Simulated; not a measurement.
Sr2+, configuration [Kr].

Method: non-relativistic Kohn-Sham, exchange-only LDA, spin-polarised, spherical densities, point nucleus; relativity is left out, which matters for an element this heavy; computed with a radial shooting solver on a logarithmic mesh with Libxc functionals.

Energy parts (eV):
| part | energy |
|---|---|
| total | -85047.450 |
| kinetic | 85047.450 |
| electron-nucleus | -202559.643 |
| Hartree | 35077.199 |
| exchange | -2612.456 |

Orbitals (lengths in bohr, moments of r in powers of bohr; <r^-3> diverges for s and p1/2):
orbital,occ.,eigenvalue (eV),<r>,<r^2>,<r^-3>
1s,2,-15599.73,0.04023,0.002166,-
2s,2,-2093.149,0.1772,0.03695,-
2p,6,-1909.536,0.1524,0.02833,1658
3s,2,-332.2683,0.5046,0.2922,-
3p,6,-265.0658,0.5042,0.2967,254.1
3d,10,-142.9446,0.4974,0.3014,35.17
4s,2,-51.7310,1.380,2.164,-
4p,6,-35.0416,1.562,2.805,29.31

The highest occupied level is 4p at -35.042 eV. The electron density at the nucleus is 3.793e+04 e/bohr^3.

The calculation behind this took 0.16 s of wall time on one thread (processor not recorded).
